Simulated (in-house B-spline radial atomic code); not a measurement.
A calculation on Cf⁵⁺: its settings, and results tabulated from the run. Computed with a B-spline radial code for spherical atoms: Dirac-Hartree-Fock, average of the jj configuration, Fermi nucleus of rms radius 5.84348 fm.

In the input, a minus or plus after the letter marks the j = l - 1/2 or j = l + 1/2 subshell.

Command:
```bash
python run_scf.py task.json out
```
Settings (nuclear radius in fm, mass in u):
```
Z                98
configuration    1s2 2s2 2p6 3s2 3p6 3d10 4s2 4p6 4d10 4f14 5s2 5p6 5d10 5f-6 5f+1 6s2 6p6
hamiltonian      dirac
method           hf
spin_polarised   False
nucleus          fermi
rms_radius       5.84348
atomic_mass      251.07959
speed_of_light   137.035999084
```

Output (hartree, bohr):
```
 radial grid: 70 intervals, B-splines of order 8, outer radius 33.6842 bohr

 iter        energy (Eh)    residual
    1      -33030.604470    2.27e+00
    2      -33048.728572    5.55e-01
    3      -33054.386315    1.66e-01
    4      -33054.852154    6.24e-02
    5      -33054.905756    1.88e-02
    6      -33054.911956    4.69e-03
    7      -33054.912483    6.54e-04
    8      -33054.912498    1.55e-04
    9      -33054.912499    7.16e-06
   10      -33054.912499    1.78e-06
   11      -33054.912499    9.05e-08

 total energy                    -33054.91250
 kinetic                           41928.9976
 electron-nucleus                 -86462.7555
 electron-electron                 11478.8455

 first-order corrections (not in the total)
   Gaunt                            53.0723
   retardation                      -5.5514
   frequency dependence             -1.3680
   self-energy                      44.8648
   Uehling                         -12.3895
   Wichmann-Kroll                    0.7057
   recoil                            0.0397

 orbital      occ     eigenvalue          <r>       <r^2>       <1/r>     <1/r^2>       r_max    small
 1s1/2      2.000     -4999.4054    0.0124004 0.000218054     137.731     54688.4    0.007214  1.48e-01
 2s1/2      2.000      -966.2304    0.0511471  0.00317506     35.3547     9226.29     0.04396  3.53e-02
 2p1/2      2.000      -932.9968    0.0410655  0.00215831     35.3187     3015.07     0.03081  3.55e-02
 2p3/2      4.000      -739.2866    0.0521112  0.00331324     24.5171     827.782     0.04051  2.92e-02
 3s1/2      2.000      -253.9452     0.133495   0.0205712     12.7709     2206.45      0.1245  1.22e-02
 3p1/2      2.000      -238.7863     0.125027   0.0183807     12.6743     752.743      0.1148  1.22e-02
 3p3/2      4.000      -192.9742     0.144722   0.0243911     9.81932     210.631      0.1339  1.04e-02
 3d3/2      4.000      -169.4839     0.124524   0.0182083     9.70077     118.992      0.1026  1.02e-02
 3d5/2      6.000      -160.5657     0.130216   0.0197838     9.16501      103.41      0.1075  9.78e-03
 4s1/2      2.000       -70.6098     0.288505   0.0940918     5.46759      611.74      0.2763  4.53e-03
 4p1/2      2.000       -63.5915     0.285914     0.09317     5.35871     207.475      0.2718  4.43e-03
 4p3/2      4.000       -51.1201     0.322715     0.11835     4.40771     59.7552      0.3073  3.77e-03
 4d3/2      4.000       -40.0396     0.317315    0.116002     4.22637     32.6097      0.2945  3.54e-03
 4d5/2      6.000       -37.7735     0.328087    0.123747     4.03761     28.4077      0.3046  3.38e-03
 4f5/2      6.000       -23.1952     0.312138    0.113274     3.78476     17.2716      0.2557  3.02e-03
 4f7/2      8.000       -22.5169     0.317901    0.117346     3.70813     16.5115      0.2605  2.94e-03
 5s1/2      2.000       -18.5660     0.593025    0.392897     2.44418     161.447      0.5663  1.51e-03
 5p1/2      2.000       -15.6815     0.613393    0.422324      2.3298     52.4287      0.5794  1.40e-03
 5p3/2      4.000       -12.4261     0.687611    0.530194     1.98624     15.4787      0.6487  1.17e-03
 5d3/2      4.000        -8.1870      0.75769    0.651192     1.76166     7.50392      0.6912  9.58e-04
 5d5/2      6.000        -7.4278     0.780309     0.68998     1.69704     6.58412       0.712  9.11e-04
 5f5/2      6.000        -2.8106      1.02498     1.23245     1.26435     2.71609      0.8413  5.37e-04
 5f7/2      1.000        -2.6614        1.053     1.30426     1.23175     2.56727      0.8577  5.14e-04
 6s1/2      2.000        -4.6975      1.27243     1.80337     1.05701     35.1933        1.18  3.94e-04
 6p1/2      2.000        -3.7138      1.37072     2.09957    0.975437     10.8664        1.26  3.47e-04
 6p3/2      4.000        -3.0288      1.57095     2.75035    0.822016     3.01298       1.436  2.60e-04
```


For the Dirac Hamiltonian the kinetic term is c α·p + (β - 1)c².

Run time: the run behind this took 1.5 s (wall time) on one thread (processor not recorded).
